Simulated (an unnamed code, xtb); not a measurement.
PBE against CCSD(T) for [HOSi]+, multiplicity 1. Each level is taken at its own relaxed geometries (xtb for GFN1-xTB, GFN2-xTB; the unnamed code for the rest; where no basis is named, def2-TZVP; correlated levels with the program's default frozen cores; DFT functionals carry a dispersion term only where D3 is named; B3LYP without a tag has the VWN-RPA local term).

The structure compared is the lowest at CCSD(T) among those that both levels reach and that pass the checks made (modes over 15 cm⁻¹, clear bonding, no singlet with degenerate open orbitals and, where defined, T1 under 0.022 for singlets or 0.03 for open shells and <S²> within 0.1 of the pure value). Its geometry at PBE:

```xyz
3

O     -0.1932    -0.0039    -0.0018
Si     1.3616     0.0270     0.0123
H     -1.1682    -0.0231    -0.0106
```
Charge +1, spin multiplicity 1.

```csv
quantity,GFN1-xTB,GFN2-xTB,B3LYP/6-31G*,HF/6-31G*,HF/STO-3G,HF,PBE,CCSD(T)
mean O–H bond (Å),0.962,0.969,0.971,0.952,0.968,0.946,0.975,[?]
mean O–Si bond (Å),1.568,1.529,1.558,1.533,1.496,1.518,1.555,[?]
highest mode (cm⁻¹),3589,3376,3771,4066,4409,4096,3694,[?]
harmonic zero-point energy (kcal/mol),8.51,8.03,8.11,8.67,9.50,8.73,7.91,[?]
```

Task: Estimate the withheld CCSD(T) values from the levels shown.

Result: 
- mean O–H bond (Å), CCSD(T): 0.967
- mean O–Si bond (Å), CCSD(T): 1.542
- highest mode (cm⁻¹), CCSD(T): 3816
- harmonic zero-point energy (kcal/mol), CCSD(T): 8.21

PBE − CCSD(T): mean O–H bond (Å) +0.008; mean O–Si bond (Å) +0.014; highest mode (cm⁻¹) -123; harmonic zero-point energy (kcal/mol) -0.30.

The ab initio and DFT runs are restricted. Only some starts were tried; other isomers or loose complexes may lie lower. Modes are matched by rank, not by symmetry. 

CCSD(T) is a level with limits of its own, so these are differences from it and not errors. Differences are taken before rounding.
Bonds are judged by distance (1.2 times the sum of covalent radii, 1.32 for bridging hydrogen, 1.5 where pieces are held stiffly; atoms across a flat four-ring of two O, N, S or halogen bridges, and doubly bridged s-block atoms, are not joined).
